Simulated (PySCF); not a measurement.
One of the candidates below gave these computed data.

All candidates are C7H8O2.

* Dipole: 1.36 D [PBE0/def2-SVPD]
* Polarisability: 89.9 au [PBE0/def2-SVPD]
* Rotational structure: rotational constants A, B, C: 4.766, 0.963, 0.812 GHz [GFN2-xTB]
* NMR, other nuclei: isotropic shieldings of nuclei other than C and H, by class: 212 (1 O), 311 (1 O) ppm [GIAO PBE0/pcSseg-1]
* UV, strongest line: among the 6 lowest singlet transitions: S6 at 6.79 eV (183 nm, f = 0.140) [TDDFT PBE0/def2-SVPD]
* 13C NMR: chemical shifts (computed TMS as zero) by class: 162.6 (1 C), 136.7 (1 C), 132.1 (2 C), 118.3 (2 C), 69.1 (1 C) ppm [GIAO PBE0/pcSseg-1]
* Triplet: lowest triplet excitation (Tamm–Dancoff): 4.00 eV [TDA PBE0/def2-SVPD]
* 1H NMR: chemical shifts (computed TMS as zero) by class: 7.61 (2 H), 6.96 (2 H), 5.15 (2 H), 4.17 (1 H), 0.77 (1 H) ppm [GIAO PBE0/pcSseg-1]

Electronic properties: PySCF, gas phase, density fitting. Levels stand in brackets. The structure is a single GFN2-xTB conformer in the gas phase; no vibrational or solvent corrections. Each NMR value is the plain mean over a class of atoms that symmetry, rotation or inversion makes alike.

**Question.** Which candidate is it?
A. `O=C(O)[C@H]1C=CC=CC1`
B. `CO[C@]12C=C[C@H](C=C1)O2`
C. `OCc1ccc(O)cc1`
D. `C#C/C=C/CCOC=O`
E. `C#C[C@H]1CCC(=O)OC1`

**Answer.** C. It is `OCc1ccc(O)cc1`. Numbering: `[OH:1][CH2:2][c:3]1[cH:4][cH:5][c:6]([OH:7])[cH:8][cH:9]1`. Its formula, C7H8O2, gives 4 degrees of unsaturation: 1 ring and 3 π bonds in the structure found (Kekulé form). 7 carbons fall into 5 classes; from least to most shielded: aromatic carbon bearing oxygen [C6] (162.6 ppm), substituted aromatic carbon [C3] (136.7 ppm), aromatic CH carbon [C4/C9] (132.1 ppm, 2 C), aromatic CH carbon [C5/C8] (118.3 ppm, 2 C), carbinol carbon (C–OH) [C2] (69.1 ppm). Hydrogen classes from least to most shielded: 2 H on 2 aromatic CH carbons, C4/C9 (7.61 ppm, a mean of values up to 0.7 ppm apart in this geometry), 2 H on 2 aromatic CH carbons, C5/C8 (6.96 ppm), 2 H on a carbinol carbon (C–OH), C2 (5.15 ppm), 1 H on a phenol-type oxygen, O7 (4.17 ppm), 1 H on an alcohol oxygen, O1 (0.77 ppm). The other shieldings belong to: 212 ppm, phenol-type oxygen [O7]; 311 ppm, alcohol oxygen [O1]. The optimised geometry has point group C1 and is an asymmetric top.

The others, at the same levels:
- `O=C(O)[C@H]1C=CC=CC1` fails: it has 7 carbon classes against 5; its computed 13C shifts are 180.0 (1 C), 135.2 (1 C), 132.3 (1 C), 129.2 (1 C), 128.9 (1 C), 42.0 (1 C), 27.3 (1 C) ppm, 1H shifts are 6.28 (1 H), 6.24 (1 H), 6.14 (1 H), 6.12 (1 H), 5.74 (1 H), 3.65 (1 H), 3.34 (1 H), 2.16 (1 H) ppm and lowest triplet excitation (Tamm–Dancoff) is 2.81 eV (against 4.00 eV).
- `C#C/C=C/CCOC=O` fails: it has 7 carbon classes against 5; its computed 13C shifts are 165.7 (1 C), 153.7 (1 C), 117.5 (1 C), 87.7 (1 C), 86.4 (1 C), 66.9 (1 C), 39.3 (1 C) ppm, 1H shifts are 8.16 (1 H), 6.85 (1 H), 5.78 (1 H), 4.49 (2 H), 2.63 (1 H), 2.50 (2 H) ppm and lowest triplet excitation (Tamm–Dancoff) is 3.41 eV (against 4.00 eV).
- `CO[C@]12C=C[C@H](C=C1)O2` fails: its computed 13C shifts are 158.7 (2 C), 156.1 (2 C), 122.1 (1 C), 82.3 (1 C), 55.4 (1 C) ppm, 1H shifts are 7.39 (2 H), 7.31 (2 H), 5.09 (1 H), 3.73 (3 H) ppm and rotational constant A is 3.406 GHz (against 4.766 GHz).
- `C#C[C@H]1CCC(=O)OC1` fails: it has 7 carbon classes against 5; its computed 13C shifts are 169.6 (1 C), 86.8 (1 C), 79.0 (1 C), 74.6 (1 C), 33.1 (1 C), 32.9 (1 C), 28.2 (1 C) ppm, 1H shifts are 4.66 (1 H), 4.22 (1 H), 2.63 (1 H), 2.57 (1 H), 2.46 (1 H), 2.13 (1 H), 1.77 (1 H), 1.61 (1 H) ppm and smallest rotational constant is 0.860 GHz (against 0.812 GHz).

Each candidate is one conformer, not necessarily the lowest. Dipoles, sizes and rotational constants follow the conformer. The torsions of the flexible species, by atom-mapped SMILES:
- `[OH:1][CH2:2][c:3]1[cH:4][cH:5][c:6]([OH:7])[cH:8][cH:9]1`: O1–C2–C3–C4 27°, H–O1–C2–C3 178°, H–O7–C6–C5 0°
- `[O:1]=[C:2]([OH:3])[C@H:4]1[CH:5]=[CH:6][CH:7]=[CH:8][CH2:9]1`: O1–C2–C4–C5 -101°, H–O3–C2–O1 1°
- `[CH:1]#[C:2]/[CH:3]=[CH:4]/[CH2:5][CH2:6][O:7][CH:8]=[O:9]`: C3–C4–C5–C6 -121°, C4–C5–C6–O7 -65°, C5–C6–O7–C8 -84°, C6–O7–C8–O9 -1°
- `[CH3:1][O:2][C@:3]12[CH:4]=[CH:5][C@H:6]([CH:7]=[CH:8]1)[O:9]2`: C1–O2–C3–C4 -64°

The conformers of `C#C[C@H]1CCC(=O)OC1` aren't listed.

Cost: 9 timed runs behind this (inputs of 17 atoms) needed 28 s to 1.8 min of wall time each (median 44 s), on one thread of various Arm Neoverse and Intel Xeon processors (where recorded). Among them: PBE0/pcSseg-1 NMR shielding (5 runs), 28 to 78 s each; TDDFT PBE0/def2-SVPD (3 runs), 44 s to 1.8 min each. This isn't a like-for-like benchmark. Some hosts were shared with other jobs, which can slow a run.
